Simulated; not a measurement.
Isolated molecules relaxed with PBE0-D4/def2-TZVP; ΔE leaves out vibrations. CCSD(T)/CBS is the MP2 limit (def2-TZVPP, def2-QZVPP) plus CCSD(T) − MP2 in def2-TZVPP, frozen cores. DFT in def2-TZVPP. HSE06 is defined as in plane-wave codes. Elements past krypton have def2 core potentials. For In outer-core shells are correlated without core-valence functions, which leaves a few kJ/mol of doubt a bond.

Reaction (substitution at a C–C bond): `C[CH2][InH2]` + `[CH2]1[NH][AlH]1` → `C[N]1[CH2][AlH]1` + `[CH3][InH2]`

(1) Is it downhill or uphill in electronic energy at CCSD(T)/CBS, and by how much? (Estimate.)

(2) What do these levels give: LDA (SPW92), HSE06-D4, HF/def2-QZVPP, SCS-MP2/def2-QZVPP, HF/CBS(def2), CCSD/CBS(def2)? (Best estimate.)

Largest T1 diagnostic among the species: 0.015.

## Answers

(1) Computed: Uphill: ΔE = +0.06 eV.

(2) Computed: LDA (SPW92) -0.03, HSE06-D4 0.00, HF/def2-QZVPP 0.00, SCS-MP2/def2-QZVPP 0.03, HF/CBS(def2) 0.00, CCSD/CBS(def2) 0.07 eV.

Leaving LDA and LC-ωPBE aside and taking each functional with its dispersion term where it has one, the values, not all of them listed here, spread over 0.06 eV, from BLYP-D4 to ωB97M-V. At CCSD(T), def2-SVP lies −0.09 eV from the extrapolated value and def2-TZVPP −0.04 eV.

Wall times of runs on species here (7 to 10 atoms): BLYP-D4/def2-TZVPP single point (4 runs), 1.2 to 2.7 s each; CCSD(T)/def2-SVP single point (4 runs), 0.65 to 3.4 s each; MP2/def2-QZVPP single point (4 runs), 7.5 to 21 s each; PBE0-D4/def2-TZVP vibrational analysis (4 runs), 42 s to 2.3 min each. They ran on 2 to 4 threads of Arm Neoverse V2 (where recorded). Some hosts were shared, and the program was a development build.
